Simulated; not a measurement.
Isolated molecules relaxed with PBE0-D4/def2-TZVP; ΔE leaves out vibrations. CCSD(T)/CBS is the MP2 limit (def2-TZVPP, def2-QZVPP) plus CCSD(T) − MP2 in def2-TZVPP, frozen cores. Double bonds are as drawn, so ΔE can hold a change between cis and trans. Functionals use def2-TZVPP. B3LYP here is the variant with VWN-RPA as its local correlation; programs differ in this. Each species was taken in one conformer, which may not be the lowest.

`B/C(C)=C/F` + `N=C(O)Cl` → `BOC(=N)Cl` + `C/C=C\F`  (ligand exchange at a B–C bond)

Question: Is it downhill or uphill in electronic energy at CCSD(T)/CBS, and by how much? (Best estimate.)

Answer: the program gave: Downhill: ΔE = -0.65 eV.

Question: What do these levels give: PBE-D4, B3LYP-D4, ωB97X-V, r2SCAN, MP2/def2-TZVPP, SCS-MP2/def2-TZVPP? (Estimate.)

Answer: Computed: PBE-D4 -0.51, B3LYP-D4 -0.63, ωB97X-V -0.63, r2SCAN -0.53, MP2/def2-TZVPP -0.61, SCS-MP2/def2-TZVPP -0.66 eV.

Largest T1 diagnostic among the species: 0.014.

In def2-TZVPP, CCSD(T) changes the Hartree–Fock value by +0.06 eV (the triples alone add +0.02 eV) and MP2 changes it by +0.12 eV.

Wall times of runs on species here (6 to 11 atoms): PBE-D4/def2-TZVPP single point (4 runs), 1.7 to 5.5 s each; PBE0-D4/def2-TZVP vibrational analysis (3 runs), 58 s to 3.9 min each. They ran on 2 to 4 threads of various Arm Neoverse processors (where recorded). Some hosts were shared, so the times are rough. The program was a development build.
